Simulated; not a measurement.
C2H6GeO can be A, `C=[CH][GeH2][OH]`, or B, `C[CH2][Ge][OH]`.

Isolated molecules relaxed with PBE0-D4/def2-TZVP; ΔE leaves out vibrations. CBS: MP2 limit from def2 TZ/QZ plus the TZ coupled-cluster correction, frozen cores. Functionals use def2-TZVPP. B3LYP here is the variant with VWN-RPA as its local correlation; programs differ in this. For Ge outer-core shells are correlated without core-valence functions, which leaves a few kJ/mol of doubt a bond. Scalar relativity is left out up to krypton. One conformer a species, not always the lowest.

Task: Which isomer does CCSD(T)/CBS put lower? Give the gap. (Best estimate.)

Result: the program gave: B, by 11.4 kcal/mol.

Task: Give E(B) − E(A) in kcal/mol with B3LYP-D4, ωB97M-V, B3LYP, HF/def2-TZVPP, CCSD/def2-TZVPP, r2SCAN-D4, CCSD(T)/def2-TZVPP. (Estimate.)

Result: Computed: B3LYP-D4 -13.9, ωB97M-V -13.4, B3LYP -13.4, HF/def2-TZVPP -4.8, CCSD/def2-TZVPP -8.2, r2SCAN-D4 -11.5, CCSD(T)/def2-TZVPP -8.2. None reverses the order clearly.

Largest T1 diagnostic: 0.014.

From PBE to PBE0 (25 % exact exchange), in def2-TZVPP and without D4, E(B) − E(A) moves by +2.2 kcal/mol. In def2-TZVPP, CCSD(T) changes the Hartree–Fock value by −3.4 kcal/mol (the triples alone add −0.0 kcal/mol) and MP2 changes it by −3.8 kcal/mol.

Wall-clock times of runs on species here (10 atoms): PBE0-D4/def2-TZVPP single point (2 runs), 1.4 to 2.3 s each; r2SCAN-D4/def2-TZVPP single point (2 runs), 1.9 to 3.7 s each; PBE0-D4/def2-TZVP relaxation (2 runs), 12 to 21 s each; CCSD(T)/def2-TZVPP single point (2 runs), 29 s to 1.8 min each. They ran on 4 threads of Arm Neoverse V2 or Intel Xeon 6975P-C. The hosts were shared, and the program was a development build.
